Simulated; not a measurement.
Spin states of stibine, started from a rough parent molecule geometry. Each multiplicity (1, 3, 5) was relaxed separately, from its own r2SCANh/def2-TZVP with def2 ECPs geometry; that of the singlet:

```xyz
4

Sb     0.0144    -0.0041     0.7234
H     -0.9079    -1.0748    -0.2294
H     -0.4849     1.3216    -0.2241
H      1.3785    -0.2427    -0.2699
```

Charge 0. Energies are electronic, without zero-point terms. Only these multiplicities were tried. The multiplicity alone is fixed; the spatial state is the one that the search reached.

What spin state does frozen-core CCSD(T)/def2-TZVP with def2 ECPs (restricted for the singlet, unrestricted otherwise) prefer here?

Singlet < triplet < quintet. The singlet lies lowest; the triplet follows 65.2 kcal/mol above it.

| state | ΔE (kcal/mol) | <S²> of the reference | point group | bonding | Hessian |
|---|---|---|---|---|---|
| singlet | 0.0 | 0.00 | C3v | same bonds | minimum |
| triplet | 65.2 | 2.06 | C2v | same bonds | minimum |
| quintet | 79.3 | 6.00 | Cs | separated H2 + Sb + H (closest contact Sb···H 4.2 Å) | very flat minimum (lowest mode 1i cm⁻¹; its symmetry is not resolved) |

- singlet: Bonds (Å): Sb1–H2 1.700, Sb1–H3 1.700, Sb1–H4 1.700; angles (°): H2–Sb1–H3 91.7, H2–Sb1–H4 91.7, H3–Sb1–H4 91.7.
- triplet: Bond lengths (Å): Sb1–H2 1.837, Sb1–H3 1.837, Sb1–H4 1.694; angles (°): H2–Sb1–H3 179.0, H2–Sb1–H4 90.5, H3–Sb1–H4 90.5.
- quintet: Bond lengths (Å): H2–H3 0.743; closest contact between the pieces: Sb1···H3 4.16.

Frozen orbitals beyond the core potentials: 4. Spin–orbit coupling is left out, which matters for heavy atoms.
quintet: Which piece holds the spin is not read from the run.
quintet: Distances between the pieces and their soft modes are only loosely converged.
